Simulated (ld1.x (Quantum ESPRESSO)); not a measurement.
# Scattering properties, TM potential for Po (Z = 84)

| Item | Value |
| --- | --- |
| Element | Po |
| Generator | ld1.x (Quantum ESPRESSO) 7.5 |
| Type | norm-conserving Troullier–Martins (Kleinman–Bylander form) |
| Functional | revPBE |
| Relativity | scalar-relativistic |
| Frozen core | [Xe] 4f14 |
| Valence charge | 16 |
| Reference configuration | 5d10 6s2 6p3 (charge +1) |
| Partial waves | 6s (bound): rc 1.40 bohr; 5d (bound): rc 1.45 bohr; 6p (bound): rc 2.10 bohr |
| Local potential | the p channel |
| Core correction | Bessel-smoothed model core inside 1.05 bohr |

The phase is arctan(r·u′/u) with u = r·R(r), unwrapped; energies in Ry, scanned from -5 to 5 Ry. A pole is an energy at which the radial function vanishes at the test radius. The pseudo phase is shifted by a multiple of π to meet the all-electron one at the reference energy, and phase errors are pseudo minus all-electron; the curves can meet again beyond the range given. Levels narrower than the energy grid can be missing from the lists of poles.

Task: For each channel, where are the poles, and over which energies does the pseudopotential scatter like the atom?

Result:

```csv
channel,radius (bohr),reference energy (Ry),"poles, all-electron","poles, pseudo",unbroken range about the reference energy with phases within 0.05 rad,phase error 1 Ry above the reference energy (rad)
s,2.31,-1.83,0.02,-0.08,below 1.5,-0.005
p,2.31,-0.95,2.27,1.99,below 3.4,-0.008
d,2.31,-3.07,-2.87,-2.87,below -0.6,+0.013
```

Phases in the s channel:

| E (Ry) | all-electron | pseudo |
| --- | --- | --- |
| -5.00 | 1.288 | 1.286 |
| -4.48 | 1.248 | 1.246 |
| -3.96 | 1.188 | 1.184 |
| -3.44 | 1.081 | 1.076 |
| -2.92 | 0.848 | 0.841 |
| -2.40 | 0.169 | 0.162 |
| -1.88 | -0.871 | -0.871 |
| -1.36 | -1.283 | -1.284 |
| -0.84 | -1.444 | -1.449 |
| -0.32 | -1.531 | -1.540 |
| 0.20 | -1.588 | -1.602 |
| 0.72 | -1.633 | -1.655 |
| 1.24 | -1.671 | -1.709 |
| 1.76 | -1.710 | -1.777 |
| 2.28 | -1.751 | -1.887 |
| 2.80 | -1.802 | -2.149 |
| 3.32 | -1.871 | -3.179 |
| 3.84 | -1.976 | -4.227 |
| 4.36 | -2.166 | -4.491 |
| 4.88 | -2.580 | -4.597 |

The calculation behind this needed 1.5 s (wall time) on one thread (processor not recorded).
